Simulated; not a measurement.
Minus the highest occupied eigenvalue as an estimate of the ionisation energy, Es60+ to Es79+. The LB94 potential has the -1/r tail that LDA and GGA lack but no energy functional. All-electron calculation, non-relativistic Kohn-Sham, LB94 model potential, spin-polarised, spherical densities, point nucleus; open shells are filled with parallel spins first (spin-orbit coupling, left out, can overturn this in heavy ions); relativity is left out, which matters for an element this heavy. Program: a radial shooting solver on a logarithmic mesh with Libxc functionals.

Es60+: configuration [Kr] 4d3; HOMO 4d up; -e(HOMO) (eV) 3870.3; <r> (bohr) 0.281; IE, NIST (eV) 3947; kind theory
Es61+: configuration [Kr] 4d2; HOMO 4d up; -e(HOMO) (eV) 3952.6; <r> (bohr) 0.279; IE, NIST (eV) 4038; kind theory
Es62+: configuration [Kr] 4d1; HOMO 4d up; -e(HOMO) (eV) 4035.3; <r> (bohr) 0.278; IE, NIST (eV) 4120; kind theory
Es63+: configuration [Kr]; HOMO 4p; -e(HOMO) (eV) 4349.5; <r> (bohr) 0.291; IE, NIST (eV) 4456; kind theory
Es64+: configuration [Ar] 3d10 4s2 4p5; HOMO 4p down; -e(HOMO) (eV) 4429.2; <r> (bohr) 0.290; IE, NIST (eV) 4537; kind theory
Es65+: configuration [Ar] 3d10 4s2 4p4; HOMO 4p down; -e(HOMO) (eV) 4509.4; <r> (bohr) 0.289; IE, NIST (eV) 4620; kind theory
Es66+: configuration [Ar] 3d10 4s2 4p3; HOMO 4p up; -e(HOMO) (eV) 4597.8; <r> (bohr) 0.288; IE, NIST (eV) 4700; kind theory
Es67+: configuration [Ar] 3d10 4s2 4p2; HOMO 4p up; -e(HOMO) (eV) 4678.8; <r> (bohr) 0.287; IE, NIST (eV) 5260; kind theory
Es68+: configuration [Ar] 3d10 4s2 4p1; HOMO 4p up; -e(HOMO) (eV) 4760.2; <r> (bohr) 0.285; IE, NIST (eV) 5350; kind theory
Es69+: configuration [Ar] 3d10 4s2; HOMO 4s; -e(HOMO) (eV) 4968.3; <r> (bohr) 0.290; IE, NIST (eV) 5600; kind theory
Es70+: configuration [Ar] 3d10 4s1; HOMO 4s up; -e(HOMO) (eV) 5051.2; <r> (bohr) 0.289; IE, NIST (eV) 5690; kind theory
Es71+: configuration [Ar] 3d10; HOMO 3d; -e(HOMO) (eV) 8953.6; <r> (bohr) 0.125; IE, NIST (eV) 8960; kind theory
Es72+: configuration [Ar] 3d9; HOMO 3d down; -e(HOMO) (eV) 9136.1; <r> (bohr) 0.124; IE, NIST (eV) 9140; kind theory
Es73+: configuration [Ar] 3d8; HOMO 3d down; -e(HOMO) (eV) 9319.6; <r> (bohr) 0.124; IE, NIST (eV) 9330; kind theory
Es74+: configuration [Ar] 3d7; HOMO 3d down; -e(HOMO) (eV) 9503.9; <r> (bohr) 0.123; IE, NIST (eV) 9530; kind theory
Es75+: configuration [Ar] 3d6; HOMO 3d down; -e(HOMO) (eV) 9688.9; <r> (bohr) 0.122; IE, NIST (eV) 9720; kind theory
Es76+: configuration [Ar] 3d5; HOMO 3d up; -e(HOMO) (eV) 9914.8; <r> (bohr) 0.122; IE, NIST (eV) 9910; kind theory
Es77+: configuration [Ar] 3d4; HOMO 3d up; -e(HOMO) (eV) 10104.9; <r> (bohr) 0.121; IE, NIST (eV) 10400; kind theory
Es78+: configuration [Ar] 3d3; HOMO 3d up; -e(HOMO) (eV) 10296.0; <r> (bohr) 0.120; IE, NIST (eV) 10590; kind theory
Es79+: configuration [Ar] 3d2; HOMO 3d up; -e(HOMO) (eV) 10487.9; <r> (bohr) 0.120; IE, NIST (eV) 10810; kind theory

Reference values: NIST Atomic Spectra Database (exp. = measured, semi-emp. = semi-empirical, theory = theoretical value adopted there). Relativity is left out here, which matters for elements this heavy. Open shells are spherical and high-spin; term and fine-structure splittings are not resolved. For the highly charged ions the gap to NIST does not measure LB94 alone. Relativity, which these runs lack, binds the s electron of Es70+ more strongly by about 380 eV (Dirac minus Schroedinger energy of a one-electron ion with the same level; inner penetration adds to it), while NIST minus -e(HOMO) is 638.75 eV. Steps in the NIST column where removal passes from j = l + 1/2 to j = l - 1/2 have no counterpart in these runs.

Run times: 20 timed runs behind this needed 0.13 to 0.18 s of wall time each (median 0.16 s), on one thread (processor not recorded).
